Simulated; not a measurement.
Reactions of `C=C([SiH3])Br`.

Gas-phase electronic energies from the program, PBE0-D4/def2-TZVP geometries. CCSD(T)/CBS adds triple-zeta CCSD(T) − MP2 to the extrapolated MP2 energy (def2 sets, frozen cores). This one scheme is used for every species. For Br, Se outer-core shells are correlated without core-valence functions, which leaves a few kJ/mol of doubt a bond. Scalar relativity is left out up to krypton. One conformer a species, not always the lowest.

Question: Order these by ΔE at CCSD(T)/CBS, lowest first. (An estimate is asked.)
A. `C=C([SiH3])Br` + `O[SiH](F)[SeH]` → `F[SiH]([SeH])O[SiH3]` + `C=CBr`
B. `C=C([SiH3])Br` + `OB(S)Cl` → `[SiH3]OB(S)Cl` + `C=CBr`
C. `C=C([SiH3])Br` + CH₃OH → `C=C(Br)OC` + SiH₄
D. `C=C([SiH3])Br` + `N[SiH](Cl)Cl` → `[SiH3]N[SiH](Cl)Cl` + `C=CBr`
E. `C=C([SiH3])Br` + `C=C(O)C=N` → `N=CC(O)=C[SiH3]` + `C=CBr`
F. `C=C([SiH3])Br` + H–F → `C=C(F)Br` + SiH₄
G. `C=C([SiH3])Br` + `CCN` → `CCN[SiH3]` + `C=CBr`
H. `C=C([SiH3])Br` + H₂Se → `C=C([SiH3])[SeH]` + HBr

Answer: A (-94.5 kJ/mol), B (-77.5 kJ/mol), D (-47.8 kJ/mol), G (-38.5 kJ/mol), H (-12.6 kJ/mol), E (+29.9 kJ/mol), C (+56.3 kJ/mol), F (+93.2 kJ/mol).

Largest T1 diagnostic: 0.013, for `N=CC(O)=C[SiH3]`.

Wall times of runs on species here (2 to 13 atoms): PBE0-D4/def2-TZVP relaxation (20 runs), 0.76 s to 2.9 min each; PBE0-D4/def2-TZVP vibrational analysis (16 runs), 1.2 s to 5 min each. They ran on 2 to 4 threads of various AMD EPYC, Arm Neoverse and Intel Xeon processors (where recorded). Some hosts were shared with other jobs. The program was a development build.
